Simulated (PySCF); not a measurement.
# GeH3BrO3

GeH3BrO3 is a small molecule, neutral, singlet. The structure, one conformer, was relaxed in the gas phase by PBE0-D3(BJ)/def2-SVP. No frequency run checks that it is a minimum.

SMILES: [OH][Ge]([OH])([OH])[Br]

Coordinates in Å:
```
O1     -1.264   -0.846   -0.043
Ge2     0.129    0.210   -0.016
O3     -0.206    1.609   -1.012
O4      1.502   -0.647   -0.681
Br5     0.580    0.873    2.146
H6     -1.161   -1.621    0.522
H7     -0.901    2.170   -0.651
H8      2.317   -0.133   -0.648
```

Shieldings: GIAO PBE0/pcSseg-2. Shifts are against computed references at the same level: H TMS (σ 31.24 ppm). Core levels by delta-SCF with SCAN, pcX-2 on the ionised atom and pcseg-1 elsewhere, spin-free X2C; from the vacuum level, for chosen atoms.

**Question.** Give the shieldings and core levels atom by atom.

**Answer.** 
```json
{"atoms": "O1 O3 O4", "bonded to": "1 Ge + 1 H", "σ (ppm)": "253.3", "δ (ppm)": "-", "core level (eV)": "1s 538.85"}
{"atoms": "Ge2", "bonded to": "1 Br + 3 O", "σ (ppm)": "1308.0", "δ (ppm)": "-", "core level (eV)": "-"}
{"atoms": "Br5", "bonded to": "1 Ge", "σ (ppm)": "2481.0", "δ (ppm)": "-", "core level (eV)": "-"}
{"atoms": "H6 H7 H8", "bonded to": "1 O", "σ (ppm)": "29.39", "δ (ppm)": "1.85", "core level (eV)": "-"}
```

Values are those of this one static structure; atoms that internal rotation interchanges would show their mean in an NMR spectrum.

**Question.** By CAM-B3LYP/def2-SVPD (TDDFT singlets, Tamm-Dancoff triplets, ionisation by delta-SCF), where does absorption start, and what does vertical ionisation take?

**Answer.** The lowest singlet lies at 6.39 eV (f 0.024), the strongest of the first 6 at 7.47 eV (f 0.245), the lowest triplet at 5.91 eV; vertical ionisation takes 11.33 eV.

Shieldings and excitations lack spin-orbit coupling, which matters at and next to atoms heavier than Zn.

The 3 runs behind this took 120 s in all, one thread each of Intel Xeon 6975P-C on a shared host, launched as `OMP_NUM_THREADS=1 python cluster_run.py task.json out`.
